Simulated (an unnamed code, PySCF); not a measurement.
C2H8OSSi, singlet, at a GFN2-xTB geometry. Base run: PySCF with CASSCF(2,2)/6-31G.

PySCF was given this input:
```python
from pyscf import gto, scf, mcscf
import numpy

mol = gto.M(
    atom='''
Si    0.11857974   -0.62335841    0.68097809
O     1.70511071   -0.59821371    0.41316576
C     2.55624540    0.46989814    0.11316646
S    -0.87934013    0.55797702   -0.80896870
C    -2.60959352    0.20127885   -0.37639328
H    -0.26910747   -0.05659473    1.97233535
H    -0.17299776   -2.03436844    0.51791164
H     3.48639780    0.05464806   -0.27579200
H     2.10864760    1.12554909   -0.63623217
H     2.76892741    1.05006383    1.01386674
H    -2.79987751    0.50025252    0.64926195
H    -3.23012433    0.77738477   -1.05408873
H    -2.80333677   -0.85890186   -0.50342220
''',
    basis='6-31g',
    verbose=3,
)

mf = scf.RHF(mol)
mf.kernel()
mc = mcscf.CASSCF(mf, 2, 2)
mc.fix_spin_(ss=0.0)
mc.kernel()
occ = numpy.linalg.eigvalsh(mc.fcisolver.make_rdm1(mc.ci, mc.ncas, mc.nelecas))[::-1]
ss = mc.fcisolver.spin_square(mc.ci, mc.ncas, mc.nelecas)[0]
print('natural occupations', occ.round(4), ' <S^2>', round(ss, 4))
```

Programs used: unnamed code, PySCF; a row that names a program was run with it.

Each row names what was changed in the base input (with any setting that the change needs).

```json
[
 {"change": "base", "ΔE vs base (kcal/mol)": "0.000", "natural occupations": "1.98 0.02", "<S^2> of the state": "0.00", "outcome": "converged"},
 {"change": "active space = 4 electrons, 6 orbitals", "ΔE vs base (kcal/mol)": "(withheld)", "natural occupations": "(withheld)", "<S^2> of the state": "0.00", "outcome": "converged"},
 {"change": "correction = SC-NEVPT2", "ΔE vs base (kcal/mol)": "-252.2", "natural occupations": "1.98 0.02", "<S^2> of the state": "0.00", "outcome": "converged"},
 {"change": "orbitals = fixed (CASCI); correction = SC-NEVPT2", "ΔE vs base (kcal/mol)": "-250.9", "natural occupations": "2.00 0.00", "<S^2> of the state": "0.00", "outcome": "converged"},
 {"change": "active space = 6 electrons, 7 orbitals", "ΔE vs base (kcal/mol)": "(withheld)", "natural occupations": "(withheld)", "<S^2> of the state": "0.00", "outcome": "converged"},
 {"change": "code = unnamed; correction = SC-NEVPT2, all electrons", "ΔE vs base (kcal/mol)": "-252.6", "natural occupations": "-", "<S^2> of the state": "-", "outcome": "converged"},
 {"change": "active space = 6 electrons, 5 orbitals", "ΔE vs base (kcal/mol)": "-3.50", "natural occupations": "2.00 1.99 1.98 0.02 0.01", "<S^2> of the state": "0.00", "outcome": "converged"},
 {"change": "state_average = 2 states", "ΔE vs base (kcal/mol)": "12.74", "natural occupations": "-", "<S^2> of the state": "-", "outcome": "converged"},
 {"change": "active space = 2 electrons, 4 orbitals", "ΔE vs base (kcal/mol)": "(withheld)", "natural occupations": "(withheld)", "<S^2> of the state": "0.00", "outcome": "converged"},
 {"change": "active space = 8 electrons, 6 orbitals", "ΔE vs base (kcal/mol)": "-", "natural occupations": "-", "<S^2> of the state": "-", "outcome": "not converged"},
 {"change": "fix_spin_ = off", "ΔE vs base (kcal/mol)": "0.000", "natural occupations": "1.98 0.02", "<S^2> of the state": "0.00", "outcome": "converged"}
]
```

**Question.** Fill in the missing entries.

**Answer.** 
- active space = 4 electrons, 6 orbitals, ΔE vs base (kcal/mol): -11.05
- active space = 4 electrons, 6 orbitals, natural occupations: 1.98 1.97 0.03 0.02 0.00 0.00
- active space = 6 electrons, 7 orbitals, ΔE vs base (kcal/mol): -18.32
- active space = 6 electrons, 7 orbitals, natural occupations: 1.99 1.98 1.97 0.03 0.02 0.01 0.00
- active space = 2 electrons, 4 orbitals, ΔE vs base (kcal/mol): -1.67
- active space = 2 electrons, 4 orbitals, natural occupations: 1.97 0.03 0.00 0.00

Active orbitals are taken around the Fermi level unless the row says otherwise; CASSCF can end in different local minima, and two programs can end on different orbitals. State-averaged rows give the lowest state.
